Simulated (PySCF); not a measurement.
The aim was a calculation of FSr (SMILES [F][Sr+]), charge +1, singlet, at a GFN2-xTB geometry (such geometries of metal compounds can be far from the true shape) (core potentials on Sr) with HF/def2-SV(P) in PySCF.

PySCF was given this input:
```python
from pyscf import gto, scf

mol = gto.Mole()
mol.atom = '''
    Sr   -0.000000   -0.000000   -0.412927
    F     0.000000    0.000000    1.743470
'''
mol.basis = 'def2-sv(p)'
mol.ecp = {'Sr': 'def2-sv(p)'}
mol.charge = 1
mol.spin = 0
mol.verbose = 4
mol.build()

mf = scf.RHF(mol)
mf.kernel
print('E =', mf.e_tot)
```

It wrote (shortened):

```
PySCF version 2.14.0

[INPUT] verbose = 4
[INPUT] num. atoms = 2
[INPUT] num. electrons = 18
[INPUT] charge = 1
[INPUT] spin (= nelec alpha-beta = 2S) = 0
[INPUT] symmetry False subgroup None
[INPUT] Mole.unit = angstrom
[INPUT] Symbol           X                Y                Z      unit          X                Y                Z       unit  Magmom
[INPUT]  1 Sr     0.000000000000   0.000000000000  -0.412927000000 AA    0.000000000000   0.000000000000  -0.780318939438 Bohr   0.0
[INPUT]  2 F      0.000000000000   0.000000000000   1.743470000000 AA    0.000000000000   0.000000000000   3.294680806395 Bohr   0.0

nuclear repulsion = 22.0858909480954
number of shells = 15
number of NR pGTOs = 73
number of NR cGTOs = 37
basis = def2-sv(p)
ecp = {'Sr': 'def2-sv(p)'}
E = 0
```

Q: Diagnose this run.

A: mf.kernel was named but not called. No SCF is run; the script ends without an error and prints an energy of 0. Mend: mf.kernel().
```diff
 mf = scf.RHF(mol)
-mf.kernel
-print('E =', mf.e_tot)
+mf.kernel()
+mf.analyze()
```
The mended run converges to -129.57663 Eh.
